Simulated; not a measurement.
Species: Fl0.8+. Configuration: [Rn] 5f14 6d10 7s2 7p1.2 (fractional occupations, a model configuration).

All-electron calculation, scalar-relativistic Kohn-Sham, PBE, spin-unpolarised, spherical densities, finite nucleus; Fermi nuclear charge, rms radius 6.1 fm (estimated from 0.836 A^(1/3) + 0.57 fm). Program: a radial shooting solver on a logarithmic mesh with Libxc functionals.

Energy parts (eV):
total: -1339634.10
kinetic: 1802129.99
electron-nucleus: -3595494.15
Hartree: 472949.16
exchange-correlation: -19219.09

Orbitals (lengths in bohr, moments of r in powers of bohr):
| orbital | occ. | eigenvalue (eV) | <r> |
|---|---|---|---|
| 1s | 2 | -201833.6 | 0.009469 |
| 2s | 2 | -41467.87 | 0.03979 |
| 2p | 6 | -30738.20 | 0.04059 |
| 3s | 2 | -11168.95 | 0.1042 |
| 3p | 6 | -8314.333 | 0.1145 |
| 3d | 10 | -6646.002 | 0.1059 |
| 4s | 2 | -3224.560 | 0.2221 |
| 4p | 6 | -2301.813 | 0.2511 |
| 4d | 10 | -1667.647 | 0.2595 |
| 4f | 14 | -1087.945 | 0.2458 |
| 5s | 2 | -856.6536 | 0.4371 |
| 5p | 6 | -548.2834 | 0.5083 |
| 5d | 10 | -315.7658 | 0.5719 |
| 5f | 14 | -104.1468 | 0.6724 |
| 6s | 2 | -168.0728 | 0.8827 |
| 6p | 6 | -83.2230 | 1.105 |
| 6d | 10 | -22.8314 | 1.538 |
| 7s | 2 | -20.9684 | 2.139 |
| 7p | 1.2 | -7.9254 | 3.280 |

The highest occupied level is 7p at -7.925 eV. The electron density at the nucleus is 4.888e+07 e/bohr^3 (large components only).

The calculation behind this took 0.19 s on one thread (processor not recorded).
